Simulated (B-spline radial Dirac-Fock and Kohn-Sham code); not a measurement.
# Kohn-Sham estimates against Dirac-Fock for the levels of Lr⁶⁺

System: the Lr⁶⁺ ion, [Rn] 5f11.

The density-functional columns are spherical, spin-unpolarised Dirac-Kohn-Sham results without Breit or QED terms: −ε is minus the orbital energy of the initial state and ΔSCF the difference of two total energies. The reference in the last column comes from Dirac-Fock ΔSCF + Breit + QED. All numbers are from an atomic code on a B-spline grid, in eV; a selection of levels is shown. The Kohn-Sham columns are given as differences from the reference. For the 1s level of heavy atoms much of the gap between ΔSCF and the reference is the Breit and QED part, -1104.4 eV here; for other levels the error of the functional can be larger.

```
     level  PBE −ε − DF  PBE ΔSCF − DF  LDA −ε − DF  LDA ΔSCF − DF  Dirac-Fock
    K (1s)       +284.1        +1230.5       +175.7        +1117.8    153053.4
   L1 (2s)       -164.3          +21.7       -183.4           +2.9     30189.7
L2 (2p1/2)        -72.5         +176.7        -82.7         +166.5     29200.1
L3 (2p3/2)       -157.7          +18.8       -160.7          +16.0     22455.6
   M1 (3s)       -127.5          -70.3       -132.6          -75.3      8033.5
M2 (3p1/2)        -98.8          -36.0       -101.2          -38.2      7580.3
M3 (3p3/2)       -107.0          -55.9       -107.5          -56.3      5969.1
M4 (3d3/2)        -81.4          -19.3        -81.1          -18.9      5277.0
M5 (3d5/2)        -86.0          -27.5        -85.7          -27.1      4978.1
   N1 (4s)        -79.4          -53.5        -81.6          -55.6      2283.5
N2 (4p1/2)        -67.6          -41.4        -68.6          -42.3      2071.1
N3 (4p3/2)        -66.3          -43.3        -67.0          -44.0      1624.2
N4 (4d3/2)        -50.8          -27.3        -50.8          -27.2      1293.2
N5 (4d5/2)        -50.5          -27.8        -50.5          -27.7      1215.3
   O1 (5s)        -35.1          -20.9        -34.8          -20.6       616.6
O2 (5p1/2)        -29.0          -15.0        -28.3          -14.4       525.6
O3 (5p3/2)        -30.6          -17.8        -30.7          -17.9       408.3
O4 (5d3/2)        -19.8           -7.6        -19.7           -7.5       273.1
O5 (5d5/2)        -19.8           -7.9        -19.8           -7.8       255.4
 O6,7 (5f)         -8.1           +2.3         -7.8           +2.5       101.4
   P1 (6s)        -12.5           -3.5        -12.1           -3.0       161.1
P2 (6p1/2)         -7.7           +0.9         -7.2           +1.4       128.5
P3 (6p3/2)         -6.6           +1.1         -6.2           +1.5       104.6
```

Values without a named source are computed, but for edge energies of neutral atoms, which are taken from tables.

One of the runs behind this took 14 s (wall time) on one thread of Arm Neoverse V2. The host was shared, so the time is rough.
